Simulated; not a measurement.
Mulliken charges of `O[CH](F)[SbH2]` from B3LYP/def2-TZVPP (PBE0-D4/def2-TZVP geometry).

```json
{"atom": "O1", "x (Å)": "1.159", "y (Å)": "0.857", "z (Å)": "0.018", "charge (e)": "-0.282"}
{"atom": "C2", "x (Å)": "-0.072", "y (Å)": "0.607", "z (Å)": "0.550", "charge (e)": "0.081"}
{"atom": "F3", "x (Å)": "-0.966", "y (Å)": "1.612", "z (Å)": "0.199", "charge (e)": "-0.232"}
{"atom": "Sb4", "x (Å)": "-1.040", "y (Å)": "-1.283", "z (Å)": "-0.070", "charge (e)": "0.352"}
{"atom": "H5", "x (Å)": "1.145", "y (Å)": "0.674", "z (Å)": "-0.927", "charge (e)": "0.201"}
{"atom": "H6", "x (Å)": "0.036", "y (Å)": "0.642", "z (Å)": "1.636", "charge (e)": "0.105"}
{"atom": "H7", "x (Å)": "-0.557", "y (Å)": "-0.986", "z (Å)": "-1.687", "charge (e)": "-0.126"}
{"atom": "H8", "x (Å)": "0.386", "y (Å)": "-2.179", "z (Å)": "0.227", "charge (e)": "-0.100"}
```

Problem. By hand: the dipole of these point charges (1 e Å = 4.8032 D).

Solution. Σ q r = (-0.209, -0.473, 0.144) e Å, of length 0.537 e Å = 2.58 D.

Problem. How does the dipole of the full density compare? (An estimate is asked.)

Solution. The program gave: (-0.014, -0.308, -0.054) e Å, 1.50 D; the point charges give 1.72 times that, at 33° from its direction.

Point charges leave out the atoms' own dipoles, such as those of lone pairs, and Mulliken's split depends on the basis, so the two needn't agree.

B3LYP here is the variant with VWN-RPA as its local correlation; programs differ in this.

Wall times of runs on this molecule (8 atoms): PBE0-D4/def2-TZVPP single point, 1.9 s; PBE0-D4/def2-TZVP relaxation, 26 s; PBE0-D4/def2-TZVP vibrational analysis, 80 s. They ran on 4 threads (processor not recorded). The program was a development build.
